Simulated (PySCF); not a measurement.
Isomers of C5H6O2.

All values: wB97X-D/def2-SVPD (PySCF) at PBE0-D3(BJ)/def2-SVP geometries, gas phase, one conformer each. Core orbitals are frozen in the response; Δα² is half the sum of the squared differences of the principal polarisabilities.

Question: Rank by HOMO energy, lowest first.
A. `[OH:1][CH2:2][c:3]1[cH:4][cH:5][cH:6][o:7]1` with H–O1–C2–C3 -55°, O1–C2–C3–C4 -115°
B. `[CH3:1][C:2]#[C:3][C:4](=[O:5])[O:6][CH3:7]` with C3–C4–O6–C7 180°
C. `[CH2:1]=[CH:2][C:3](=[CH2:4])[O:5][CH:6]=[O:7]` with C1–C2–C3–C4 180°, C2–C3–O5–C6 -176°, C3–O5–C6–O7 0°
D. `[CH2:1]=[CH:2][O:3][C:4](=[O:5])[CH:6]=[CH2:7]` with C1–C2–O3–C4 179°, C2–O3–C4–O5 1°, O3–C4–C6–C7 180°

Answer: B (-9.76 eV), D (-9.26 eV), C (-8.81 eV), A (-8.53 eV).

Question: Rank by polarisability anisotropy Δα, highest first.
A. `[CH2:1]=[CH:2][C:3](=[CH2:4])[C:5](=[O:6])[OH:7]` with C1–C2–C3–C4 179°, C2–C3–C5–O6 6°, C3–C5–O7–H -179°
B. `[OH:1][CH2:2][c:3]1[cH:4][cH:5][cH:6][o:7]1` with H–O1–C2–C3 -55°, O1–C2–C3–C4 -115°
C. `[CH2:1]=[CH:2][C:3](=[CH2:4])[O:5][CH:6]=[O:7]` with C1–C2–C3–C4 180°, C2–C3–O5–C6 -176°, C3–O5–C6–O7 0°
D. `[CH2:1]=[CH:2][O:3][C:4](=[O:5])[CH:6]=[CH2:7]` with C1–C2–O3–C4 179°, C2–O3–C4–O5 1°, O3–C4–C6–C7 180°
E. `[O:1]=[C:2]1[CH2:3][CH2:4][C:5](=[O:6])[CH2:7]1` with O1–C2–C3–C4 167°, C2–C3–C4–C5 16°, C3–C4–C5–O6 167°, C4–C5–C7–C2 5°
F. `[CH3:1][C:2]#[C:3][C:4](=[O:5])[O:6][CH3:7]` with C3–C4–O6–C7 180°

Answer: D (8.88 Å³), F (7.62 Å³), A (7.14 Å³), C (6.92 Å³), B (4.17 Å³), E (3.43 Å³).

Question: Rank by HOMO–LUMO gap, lowest first.
A. `[OH:1][CH2:2][c:3]1[cH:4][cH:5][cH:6][o:7]1` with H–O1–C2–C3 -55°, O1–C2–C3–C4 -115°
B. `[CH2:1]=[CH:2][C:3](=[CH2:4])[C:5](=[O:6])[OH:7]` with C1–C2–C3–C4 179°, C2–C3–C5–O6 6°, C3–C5–O7–H -179°
C. `[CH2:1]=[CH:2][C:3](=[CH2:4])[O:5][CH:6]=[O:7]` with C1–C2–C3–C4 180°, C2–C3–O5–C6 -176°, C3–O5–C6–O7 0°
D. `[O:1]=[C:2]1[CH2:3][CH2:4][C:5](=[O:6])[CH2:7]1` with O1–C2–C3–C4 167°, C2–C3–C4–C5 16°, C3–C4–C5–O6 167°, C4–C5–C7–C2 5° (1,3-cyclopentanedione)
E. `[CH3:1][C:2]#[C:3][C:4](=[O:5])[O:6][CH3:7]` with C3–C4–O6–C7 180° (methyl 2-butynoate)

Answer: B (8.88 eV), C (9.33 eV), D (9.58 eV), A (10.23 eV), E (10.47 eV).

All values together:

```csv
SMILES,μ (D),HOMO (eV),LUMO (eV),α (Å³),Δα (Å³),ΔSCF removal energy (eV)
CC#CC(=O)OC,2.42,-9.76,0.71,10.36,7.62,10.10
O=C1CCC(=O)C1,1.86,-9.25,0.33,9.01,3.43,9.63
C=COC(=O)C=C,1.78,-9.26,-0.03,10.81,8.88,9.55
C=CC(=C)OC=O,1.92,-8.81,0.52,10.61,6.92,9.00
C=CC(=C)C(=O)O,1.86,-8.92,-0.04,10.56,7.14,9.14
OCc1ccco1,1.70,-8.53,1.70,9.59,4.17,8.77
```

Conformers: `[CH3:1][C:2]#[C:3][C:4](=[O:5])[O:6][CH3:7]` with C3–C4–O6–C7 180°; `[O:1]=[C:2]1[CH2:3][CH2:4][C:5](=[O:6])[CH2:7]1` with O1–C2–C3–C4 167°, C2–C3–C4–C5 16°, C3–C4–C5–O6 167°, C4–C5–C7–C2 5°; `[CH2:1]=[CH:2][O:3][C:4](=[O:5])[CH:6]=[CH2:7]` with C1–C2–O3–C4 179°, C2–O3–C4–O5 1°, O3–C4–C6–C7 180°; `[CH2:1]=[CH:2][C:3](=[CH2:4])[O:5][CH:6]=[O:7]` with C1–C2–C3–C4 180°, C2–C3–O5–C6 -176°, C3–O5–C6–O7 0°; `[CH2:1]=[CH:2][C:3](=[CH2:4])[C:5](=[O:6])[OH:7]` with C1–C2–C3–C4 179°, C2–C3–C5–O6 6°, C3–C5–O7–H -179°; `[OH:1][CH2:2][c:3]1[cH:4][cH:5][cH:6][o:7]1` with H–O1–C2–C3 -55°, O1–C2–C3–C4 -115°.

Q: By how much does the ΔSCF value exceed −ε(HOMO) over the species that have both?

A: By 0.19 to 0.39 eV, 0.28 eV on average, over 6 species.

Timing: 6 timed runs behind this (TDDFT wB97X-D/def2-SVPD; inputs of 13 atoms) needed 45 s to 1.8 min of wall time each (median 73 s), on one thread (processor not recorded).
